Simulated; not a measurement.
# Nudged elastic band run: C₂H₆BNS

Input:

```yaml
crystal:
  periodic: [false, false, false]
  atoms:
    - { symbol: B, position_ang: [-1.411198, 0.298982, 0.104796] }
    - { symbol: C, position_ang: [0.06237, -0.27387, 0.155705] }
    - { symbol: "N", position_ang: [0.795617, -0.578566, 1.230463] }
    - { symbol: C, position_ang: [0.669404, -0.003736, -1.168733] }
    - { symbol: S, position_ang: [-0.148676, 1.63044, -0.807085] }
    - { symbol: H, position_ang: [-1.893934, 0.67998, 1.16354] }
    - { symbol: H, position_ang: [-2.159851, -0.177643, -0.73685] }
    - { symbol: H, position_ang: [1.817684, -0.617693, 1.19848] }
    - { symbol: H, position_ang: [0.361346, -0.516259, 2.153247] }
    - { symbol: H, position_ang: [1.775993, 0.022988, -1.247587] }
    - { symbol: H, position_ang: [0.196845, -0.521623, -2.025474] }
basis:
  gaussian: { orbitals: def2-SVP }
hamiltonian:
  xc: pbe
neb:
  order_check: false
  images: 7
  f_tol: 0.05
  max_iterations: 60
  initial_path: linear
  final_atoms:
    - { symbol: B, position_ang: [-1.41131949, 0.29868848, 0.10489492] }
    - { symbol: C, position_ang: [0.0622356, -0.27420665, 0.15563463] }
    - { symbol: "N", position_ang: [0.79565202, -0.57845333, 1.23030149] }
    - { symbol: C, position_ang: [0.66936603, -0.00378496, -1.16863761] }
    - { symbol: S, position_ang: [-0.14912759, 1.63027642, -0.80762908] }
    - { symbol: H, position_ang: [-2.1604313, -0.17761954, -0.73641009] }
    - { symbol: H, position_ang: [-1.89356194, 0.68081875, 1.16344104] }
    - { symbol: H, position_ang: [1.81759708, -0.61825003, 1.19832378] }
    - { symbol: H, position_ang: [0.36192882, -0.51594934, 2.15334311] }
    - { symbol: H, position_ang: [1.77596433, 0.02334236, -1.24715746] }
    - { symbol: H, position_ang: [0.19729643, -0.52186216, -2.02560274] }
```

Command:

```bash
$ dft run input.yaml --threads 2 --pin off --max-ram 3072MiB --backend cpu --events-out ev --progress --plain --runs-dir out
```

Output, in part (warnings, iteration lines, the closing report on the highest movable image, with atoms numbered from 0):

```
NEB end point (image 0): max|allowed force component| = 8.007e-3 eV/Å (the criterion of neb.relax_end_points is 1.000e-2)
NEB end point (image 8): max|allowed force component| = 5.005e-3 eV/Å (the criterion of neb.relax_end_points is 1.000e-2)
NEB iter   1: max|band force component| = 2.710e0 eV/Å  barrier→ = 3.2138 eV  barrier← = 3.2138 eV  Δτ_max = 0.2000 Å  (282 SCF iters)
NEB iter   2: max|band force component| = 2.339e0 eV/Å  barrier→ = 2.2450 eV  barrier← = 2.2450 eV  Δτ_max = 0.1997 Å  (232 SCF iters)
NEB iter   3: max|band force component| = 1.164e0 eV/Å  barrier→ = 1.7822 eV  barrier← = 1.7822 eV  Δτ_max = 0.1995 Å  (235 SCF iters)
NEB iter   4: max|band force component| = 7.641e-1 eV/Å  barrier→ = 1.5260 eV  barrier← = 1.5260 eV  Δτ_max = 0.1994 Å  (233 SCF iters)
NEB iter   5: max|band force component| = 7.415e-1 eV/Å  barrier→ = 1.4598 eV  barrier← = 1.4598 eV  Δτ_max = 0.2000 Å  (224 SCF iters)
NEB iter   6: max|band force component| = 5.552e-1 eV/Å  barrier→ = 1.3786 eV  barrier← = 1.3786 eV  Δτ_max = 0.1237 Å  (223 SCF iters)
NEB iter   7: max|band force component| = 4.527e-1 eV/Å  barrier→ = 1.3253 eV  barrier← = 1.3253 eV  CI = image 5  Δτ_max = 0.0555 Å  (216 SCF iters)
NEB iter   8: max|band force component| = 2.185e-1 eV/Å  barrier→ = 1.3062 eV  barrier← = 1.3062 eV  CI = image 5  Δτ_max = 0.0271 Å  (222 SCF iters)
NEB iter   9: max|band force component| = 1.115e-1 eV/Å  barrier→ = 1.3006 eV  barrier← = 1.3006 eV  CI = image 5  Δτ_max = 0.0227 Å  (223 SCF iters)
NEB iter  10: max|band force component| = 1.678e-1 eV/Å  barrier→ = 1.2989 eV  barrier← = 1.2989 eV  CI = image 5  Δτ_max = 0.0114 Å  (225 SCF iters)
NEB iter  11: max|band force component| = 8.551e-2 eV/Å  barrier→ = 1.2987 eV  barrier← = 1.2987 eV  CI = image 5  Δτ_max = 0.0114 Å  (226 SCF iters)
NEB iter  12: max|band force component| = 2.673e-2 eV/Å  barrier→ = 1.2986 eV  barrier← = 1.2986 eV  CI = image 5  Δτ_max = 0.0000 Å  (427 SCF iters)
Total energy: -15154.76653847 eV, -556.9273980190 hartree
Atom 0 at    -1.539887    -0.027139     0.202062 Å, force     0.002618     0.000206    -0.000669 eV/Å
Atom 1 at     0.019834     0.177469     0.074824 Å, force     0.000190    -0.007004    -0.002038 eV/Å
Atom 2 at     0.724412     0.207211     1.297205 Å, force    -0.005700    -0.001376    -0.003745 eV/Å
Atom 3 at     0.655897    -0.522259    -1.083969 Å, force     0.002188     0.004563     0.004066 eV/Å
Atom 4 at     0.584633     1.274215    -1.407504 Å, force    -0.000959    -0.001491     0.003915 eV/Å
Atom 5 at    -1.926531    -1.095137     0.645052 Å, force     0.002173     0.002843    -0.000162 eV/Å
Atom 6 at    -2.345272     0.820561    -0.124817 Å, force    -0.001284     0.000361     0.000240 eV/Å
Atom 7 at     1.744317     0.225806     1.173153 Å, force     0.001602     0.003205    -0.001099 eV/Å
Atom 8 at     0.455924     0.998197     1.891009 Å, force     0.001391     0.001057     0.001146 eV/Å
Atom 9 at     1.660126    -0.956573    -0.909525 Å, force    -0.000226    -0.001893     0.000204 eV/Å
Atom 10 at     0.032146    -1.159351    -1.736990 Å, force    -0.001992    -0.000472    -0.001858 eV/Å
Dipole moment:     0.184405    -0.134555     0.297853 e Å
```

The run converged. Another band between the same ends (7 images) ends at a top of the same energy, where a vibrational analysis finds 1 clearly imaginary mode.

Final band (atoms are numbered from 1 in the order of the input):

| image | path coordinate (Å) | energy (eV) | dihedral H7–B1–C2–S5 (°) |
| --- | --- | --- | --- |
| 0 | 0.00 | 0.00 | 102 |
| 1 | 0.72 | 0.24 | 84 |
| 2 | 1.44 | 0.70 | 55 |
| 3 | 2.16 | 0.99 | 26 |
| 4 | 2.88 | 1.18 | -5 |
| 5 | 3.60 | 1.30 | -33 |
| 6 | 4.31 | 1.12 | -59 |
| 7 | 5.01 | 0.48 | -88 |
| 8 | 5.72 | 0.00 | -109 |

Run time: 90 s on 2 threads of Intel(R) Xeon(R) 6975P-C (Granite Rapids), with other jobs on the host, peak memory 0.15 GiB.
